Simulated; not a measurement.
The numbers below are computed, except where a source is named.
Task: Neutral copernicium, [Rn] 5f14 6d10 7s2. Level of theory: non-relativistic Kohn-Sham, PBE, spin-polarised, spherical densities, point nucleus (a radial shooting solver on a logarithmic mesh with Libxc functionals). Every spin shell is full or empty, so the densities are truly spherical. Functionals are evaluated on that one density, not self-consistently. Rank these exchange functionals by their error against the exact value of the orbitals, and give that value: LDA, revPBE, RPBE, PW91, B86b, G96, revTPSS, r2SCAN.

Result: Exact: -595.266 hartree. From best to worst, with 100 (|E| - |E exact|)/|E exact| (equal figures are ties): PW91 +0.01, B86b -0.06, RPBE -0.26, r2SCAN -0.27, revPBE -0.29, G96 +0.45, revTPSS -0.90, LDA -3.28.

The calculation behind this needed 0.41 s on one thread (processor not recorded).
